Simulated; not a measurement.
Sr20+, configuration [Ar]. Calculated with a radial shooting solver on a logarithmic mesh with Libxc functionals: Dirac Kohn-Sham, PBE, spin-unpolarised, spherical densities, finite nucleus; Fermi nuclear charge, rms radius 4.224 fm.

Unscreened Slater integrals over Kohn-Sham orbitals (hartree). Large and small components are both included.

\begin{tabular}{lr}
integral & value \\ \hline
F0(3p3/2,3p3/2) & 2.0731 \\
F2(3p3/2,3p3/2) & 1.0474 \\
F0(3p3/2,3p1/2) & 2.0897 \\
G2(3p3/2,3p1/2) & 1.0522 \\
F0(3p3/2,3s1/2) & 2.0552 \\
G1(3p3/2,3s1/2) & 1.3456 \\
F0(3p3/2,2p3/2) & 2.7564 \\
F2(3p3/2,2p3/2) & 0.66817 \\
G0(3p3/2,2p3/2) & 0.26575 \\
G2(3p3/2,2p3/2) & 0.28843 \\
F0(3p1/2,3p1/2) & 2.1068 \\
F0(3p1/2,3s1/2) & 2.0709 \\
G1(3p1/2,3s1/2) & 1.3452 \\
F0(3p1/2,2p3/2) & 2.7950 \\
G2(3p1/2,2p3/2) & 0.28701 \\
F0(3s1/2,3s1/2) & 2.0417 \\
F0(3s1/2,2p3/2) & 2.6821 \\
G1(3s1/2,2p3/2) & 0.26174 \\
F0(2p3/2,2p3/2) & 6.0596 \\
F2(2p3/2,2p3/2) & 2.8792 \\
\end{tabular}

Time and hardware: the calculation behind this took 0.08 s of wall time on one thread (processor not recorded).
